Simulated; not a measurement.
Reactions of `C=C[SiH](F)N[SiH2]F`.

Calculated with an electronic-structure code (gas phase, PBE0-D4/def2-TZVP geometries, no zero-point term in ΔE). CCSD(T)/CBS adds triple-zeta CCSD(T) − MP2 to the extrapolated MP2 energy (def2 sets, frozen cores). This one scheme is used for every species. DFT in def2-TZVPP. B3LYP here is the variant with VWN-RPA as its local correlation; programs differ in this. For Ge outer-core shells are correlated without core-valence functions, which leaves a few kJ/mol of doubt a bond. Scalar relativity is left out up to krypton. One conformer a species, not always the lowest.

| reaction | B3LYP-D4 (kcal/mol) | CCSD/CBS(def2) (kcal/mol) | r2SCAN-D4 (kcal/mol) | PBE-D4 (kcal/mol) | CCSD(T)/CBS(def2) (kcal/mol) |
| --- | --- | --- | --- | --- | --- |
| `C=C[SiH](F)N[SiH2]F` + `F[SiH](F)F` → `C=C[SiH](F)F` + `F[SiH2]N[SiH](F)F` | 0.4 | 0.4 | 0.5 | 0.5 | 0.6 |
| `C=C[SiH](F)N[SiH2]F` + `SS[SiH2]Cl` → `F[SiH2]SS` + `C=C[SiH](F)N[SiH2]Cl` | 2.0 | 1.9 | 1.5 | 1.4 | 1.7 |
| `C=C[SiH](F)N[SiH2]F` + `O[SiH2]S[SiH2]Cl` → `O[SiH2]S[SiH2]F` + `C=C[SiH](F)N[SiH2]Cl` | 1.6 | 1.5 | 1.5 | 1.5 | 1.6 |
| `C=C[SiH](F)N[SiH2]F` + `O[SiH2][SiH2]Cl` → `O[SiH2][SiH2]F` + `C=C[SiH](F)N[SiH2]Cl` | 4.0 | 4.1 | 4.6 | 4.5 | 4.3 |
| `C=C[SiH](F)N[SiH2]F` + CH₄ → `C[SiH](F)N[SiH2]F` + `C=C` | 2.4 | 1.1 | 2.0 | 2.0 | 1.5 |
| `C=C[SiH](F)N[SiH2]F` + GeH₄ → `C=C[SiH](F)[GeH3]` + `N[SiH2]F` | 16.7 | 17.0 | 16.4 | 13.1 | 16.8 |
| `C=C[SiH](F)N[SiH2]F` + H–F → `C=C[SiH](F)F` + `N[SiH2]F` | -18.5 | -18.4 | -19.3 | -17.3 | -17.6 |

Largest T1 diagnostic: 0.012, for `C=C[SiH](F)[GeH3]`.

Wall times of runs on species here (2 to 14 atoms): PBE-D4/def2-TZVPP single point (18 runs), 0.2 to 8 s each on 2 to 4 threads, plus one NVIDIA H100 GPU for 4 of the runs; PBE0-D4/def2-TZVP vibrational analysis (14 runs), 1.2 s to 3.5 min each on 2 to 4 threads, plus one NVIDIA H100 GPU for 2 of the runs. They ran on various AMD EPYC, Arm Neoverse and Intel Xeon processors (where recorded). Some hosts and some GPUs were shared, so the times are rough. The program was a development build.
